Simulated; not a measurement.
Calculated with an electronic-structure code (gas phase, PBE0-D4/def2-TZVP geometries, no zero-point term in ΔE). CCSD(T)/CBS adds triple-zeta CCSD(T) − MP2 to the extrapolated MP2 energy (def2 sets, frozen cores). This one scheme is used for every species. DFT in def2-TZVPP. B3LYP here is the variant with VWN-RPA as its local correlation; programs differ in this. One conformer a species, not always the lowest.

`C=CC[SiH2]F` + `N[SiH](F)F` → `F[SiH2]N[SiH](F)F` + propene  (ligand exchange at the Si–C bond)

Is it downhill or uphill in electronic energy at CCSD(T)/CBS, and by how much? (Estimate.)

The program gave: Downhill: ΔE = -0.77 eV.

What do these levels give: revPBE-D4, BLYP-D4, B3LYP-D4, r2SCAN0-D4, PBE, r2SCAN, PBE0, r2SCANh, CCSD/def2-SVP, CCSD(T)/def2-SVP, CCSD/def2-TZVPP, HF/CBS(def2)? (Estimate.)

The program gave: revPBE-D4 -0.67, BLYP-D4 -0.74, B3LYP-D4 -0.76, r2SCAN0-D4 -0.75, PBE -0.68, r2SCAN -0.74, PBE0 -0.71, r2SCANh -0.75, CCSD/def2-SVP -0.80, CCSD(T)/def2-SVP -0.80, CCSD/def2-TZVPP -0.79, HF/CBS(def2) -0.88 eV.

What do rigid-rotor, harmonic-oscillator terms from PBE0-D4/def2-TZVP frequencies (298.15 K, 1 bar) make of the CCSD(T)/CBS value? (Best estimate.)

Computed: ΔZPE = +0.03 eV, ΔH = -0.75 eV, ΔS = -3 J/(mol·K), ΔG = -0.74 eV. Modes under 50 cm⁻¹ make the entropy rough.

Largest T1 diagnostic among the species: 0.012.

At CCSD(T), def2-SVP lies −0.03 eV from the extrapolated value and def2-TZVPP −0.01 eV. From BLYP to BHLYP (50 % exact exchange), in def2-TZVPP and without D4, ΔE moves by −0.06 eV. Leaving LDA and LC-ωPBE aside and taking each functional with its dispersion term where it has one, the values, not all of them listed here, spread over 0.14 eV, from BHLYP-D4 to revPBE-D4.

Wall-clock times of runs on species here (7 to 12 atoms): BLYP-D4/def2-TZVPP single point (4 runs), 0.85 to 3 s each on 2 to 4 threads; PBE0-D4/def2-TZVP vibrational analysis (4 runs), 38 s to 2.6 min each on 2 to 4 threads, plus one NVIDIA H100 GPU for one of the runs. They ran on AMD EPYC 7R13 or Arm Neoverse V1 (where recorded). Some hosts and some GPUs were shared, so the times are rough. The program was a development build.
